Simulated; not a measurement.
Values are calculated unless marked as measured or tabulated.
Task: The seaborgium ion Sg33+ is in [Xe] 4f14 5d(3/2: 4, 5/2: 1). Level of theory: Dirac Kohn-Sham, BLYP, spin-unpolarised, spherical densities, finite nucleus; Fermi nuclear charge, rms radius of each element as measured or else 0.836 A^(1/3) + 0.57 fm (a radial shooting solver on a logarithmic mesh with Libxc functionals). Sub-shells are occupied by j as written (lower j first in brackets). One electron is removed from 5d3/2, 5p3/2, 5d5/2, 5p1/2 in turn, with full relaxation. Which removal costs least, and what does each cost?

Result: 5d5/2 1075.1 eV; 5d3/2 1104.3 eV; 5p3/2 1249.7 eV; 5p1/2 1421.6 eV. The 5d5/2 electron leaves first.

Cost: 5 timed runs behind this took 0.19 s of wall time each, on one thread (processor not recorded).
